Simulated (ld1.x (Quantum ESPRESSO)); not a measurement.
**PBE TM dataset for Al, scalar-relativistic all-electron reference.**

ld1.x (Quantum ESPRESSO) 7.5 input, shortened:

```
&input
   title='Al', zed=13., rel=1, dft='PBE', iswitch=3,
   config='[Ne] 3s1.5 3p1.5 3d-2'
 /
 &inputp
   pseudotype=2, tm=.true., lloc=-1, rcloc=1.95,
   nlcc=.false.
 /
3
3S  1  0   1.50   0.00  2.30  2.30  0.0
3P  2  1   1.50   0.00  2.60  2.60  0.0
3D  3  2  -2.00   0.35  2.15  2.15  0.0
 &test
   configts(1)='3s1.5 3p1.5'
 /
```

(1) Estimate the cutoffs (Ry, on a coarse ladder) from which the occupation-weighted sum of valence levels, in a spherical-Bessel basis at the reference potential, stays within 10 and 1 mRy of its value at 400 Ry.

(2) What does a ghost test show?

(3) Which valence shell sets the plane-wave cutoff?

(4) Tests: 3s2 3p1; 3s2 3p0; 3s1 3p0; 3s1 3p1; 3s1 3p2; 3s2 3p0.5; 3s0 3p3. Which has the largest error in its energy relative to the reference configuration, and how large is it?

Answers

(1) 8 Ry and 21 Ry.

(2) No extra level below or beside the all-electron valence levels (s, p, d, f tested).

(3) 3s: its level needs 18 Ry to come within 1 mRy, against 6 Ry for 3p.

(4) 3s0 3p3, with +22 meV (all-electron minus pseudo) on +7.90 eV.

Run time: the run behind this took 1.1 s on one thread (processor not recorded).
